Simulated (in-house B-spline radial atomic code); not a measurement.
# Cf+: [Rn] (5f5/2)6 (5f7/2)4 7s1

Level of theory: Dirac-Hartree-Fock, average of the jj configuration, Fermi nucleus of rms radius 5.84348 fm; calculated with an all-electron radial atomic-structure program (B-spline basis).

Z_r = [3n² - l(l+1)]/(2<r>); Z_e = n√(-2ε); the last column is Slater's effective charge. Values are occupation-weighted means over j. An effective charge above Z reflects the relativistic contraction of the inner shells.

| shell | electrons | ε (eV) | <r> (bohr) | Z_r | Z_e | Slater |
| --- | --- | --- | --- | --- | --- | --- |
| 1s | 2 | -135980 | 0.0124 | 120.96 | 99.97 | 97.70 |
| 2s | 2 | -26232 | 0.05115 | 117.31 | 87.82 | 93.85 |
| 2p | 6 | -21814 | 0.04843 | 103.25 | 80.08 | 93.85 |
| 3s | 2 | -6848.6 | 0.1335 | 101.13 | 67.31 | 86.75 |
| 3p | 6 | -5605.1 | 0.1382 | 90.48 | 60.89 | 86.75 |
| 3d | 10 | -4404.9 | 0.1279 | 82.07 | 53.98 | 76.85 |
| 4s | 2 | -1859.9 | 0.2885 | 83.18 | 46.77 | 70.25 |
| 4p | 6 | -1442.7 | 0.3105 | 74.08 | 41.19 | 70.25 |
| 4d | 10 | -991.19 | 0.3238 | 64.85 | 34.14 | 58.85 |
| 4f | 14 | -559.37 | 0.3155 | 57.05 | 25.65 | 47.45 |
| 5s | 2 | -444.22 | 0.5943 | 63.10 | 28.57 | 40.35 |
| 5p | 6 | -307.38 | 0.6656 | 54.84 | 23.77 | 40.35 |
| 5d | 10 | -151.67 | 0.7795 | 44.26 | 16.69 | 26.85 |
| 6s | 2 | -73.648 | 1.328 | 40.65 | 13.96 | 11.75 |
| 6p | 6 | -38.348 | 1.65 | 32.13 | 10.07 | 11.75 |
| 5f | 10 | -17.598 | 1.166 | 27.02 | 5.69 | 16.85 |
| 7s | 1 | -11.317 | 3.799 | 19.35 | 6.38 | 3.20 |

The least bound orbital is 7s1/2 at -11.32 eV, and it is also the most diffuse (<r> = 3.799 bohr).

For the 1s electron the small component carries 14.8 % of the norm, the zero-frequency Breit interaction raises the level by 639.2 eV, self-energy by 455.3 eV, and vacuum polarisation lowers it by 125.2 eV.

The density falls to 0.001 bohr⁻³ at 4.483 bohr; Σ<r²> = 70.227 bohr² gives, by the non-relativistic formula and without the paramagnetism of open shells, a Langevin diamagnetic susceptibility of -55.62×10⁻⁶ cm³/mol.

The calculation behind this took 1.8 s (wall time) on one thread (processor not recorded).
